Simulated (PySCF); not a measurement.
Two species compared at the same levels of theory.

First species: C₄H₁₁GeNO₂.
InChI=1S/C4H11GeNO2/c1-6-3-4-8-5-7-2/h3H,4-5H2,1-2H3/b6-3-

Second species: CH₆FNSi.
SMILES with atom numbers: `[CH3:1][NH:2][SiH2:3][F:4]` (hydrogens: H5, H6, H7 on C1; H8 on N2; H9, H10 on Si3)

Levels: CAM-B3LYP/def2-SVPD for dipole moment, HOMO energy, LUMO energy, HOMO–LUMO gap, static isotropic polarisability and electronic spatial extent ⟨r²⟩ about the centre of nuclear charge; TDDFT CAM-B3LYP/def2-SVPD for lowest singlet excitation; TDA CAM-B3LYP/def2-SVPD for lowest triplet excitation (Tamm–Dancoff); ΔSCF CAM-B3LYP/def2-SVPD for vertical ionisation energy; PBE0-D3(BJ)/def2-SVP for rotational constant A and rotational constant C. Geometries: PBE0-D3(BJ)/def2-SVP. Each structure is a single optimised conformer of the isolated species, non-relativistic unless stated. Electronic properties by PySCF.

The conformers computed, where there is a choice (atom-mapped SMILES and torsion angles):
- `[CH3:1]/[N:2]=[CH:3]\[CH2:4][O:5][GeH2:6][O:7][CH3:8]`: N2–C3–C4–O5 -176°, C3–C4–O5–Ge6 176°, C4–O5–Ge6–O7 -59°, O5–Ge6–O7–C8 -64°
- `[CH3:1][NH:2][SiH2:3][F:4]`: C1–N2–Si3–F4 180°

Values for the first species:

| Property | Result |
| --- | --- |
| Dipole moment | 2.20 D |
| HOMO energy | -8.41 eV |
| LUMO energy | 0.95 eV |
| HOMO–LUMO gap | 9.36 eV |
| Lowest singlet excitation | 4.97 eV |
| Lowest triplet excitation (Tamm–Dancoff) | 4.21 eV |
| Static isotropic polarisability | 94.6 au |
| Vertical ionisation energy | 9.20 eV |
| Electronic spatial extent ⟨r²⟩ about the centre of nuclear charge | 2092 bohr² |
| Rotational constant A | 2.791 GHz |
| Rotational constant C | 0.531 GHz |

Task: Estimate the same properties for the second species, and the change in each.

Result: 
```
                                                         property       first      second  second less first
                                                    dipole moment      2.20 D      2.19 D            -0.01 D
                                                      HOMO energy    -8.41 eV    -8.38 eV           +0.03 eV
                                                      LUMO energy     0.95 eV     0.95 eV            0.00 eV
                                                    HOMO–LUMO gap     9.36 eV     9.33 eV           -0.03 eV
                                        lowest singlet excitation     4.97 eV     5.82 eV           +0.85 eV
                         lowest triplet excitation (Tamm–Dancoff)     4.21 eV     5.63 eV           +1.42 eV
                                  static isotropic polarisability     94.6 au     47.4 au           -47.2 au
                                       vertical ionisation energy     9.20 eV     9.31 eV           +0.11 eV
electronic spatial extent ⟨r²⟩ about the centre of nuclear charge  2092 bohr²   464 bohr²        -1628 bohr²
                                            rotational constant A   2.791 GHz  18.306 GHz        +15.515 GHz
                                            rotational constant C   0.531 GHz   2.741 GHz         +2.210 GHz
```

On the first: No computed singlet falls in the visible range (750 to 380 nm, 1.65 to 3.26 eV); S1 lies 1.71 eV above its blue end. The polarisability is 14.01 Å³ as a volume (1 au = 0.148185 Å³), or 1.05 au for each of the 90 electrons. Relativistic effects, spin–orbit coupling among them, are left out although an element past zinc is present.

On the second: No computed singlet falls in the visible range (750 to 380 nm, 1.65 to 3.26 eV); S1 lies 2.56 eV above its blue end. The vertical singlet–triplet gap S1 − T1 is 0.19 eV (TDDFT singlet less Tamm–Dancoff triplet; S1: HOMO→LUMO, weight 0.94; T1: HOMO→LUMO, weight 0.89).

Wall-clock times with 10 to 19 atoms in the input: PBE0-D3(BJ)/def2-SVP geometry optimisation (2 runs), 11 s to 13 min each; TDDFT CAM-B3LYP/def2-SVPD (2 runs), 18 s to 14 min each. They ran on one thread of Intel Xeon at 2.5 GHz (where recorded). Each time covers all that its run computed. Some hosts were shared, so the times are rough.
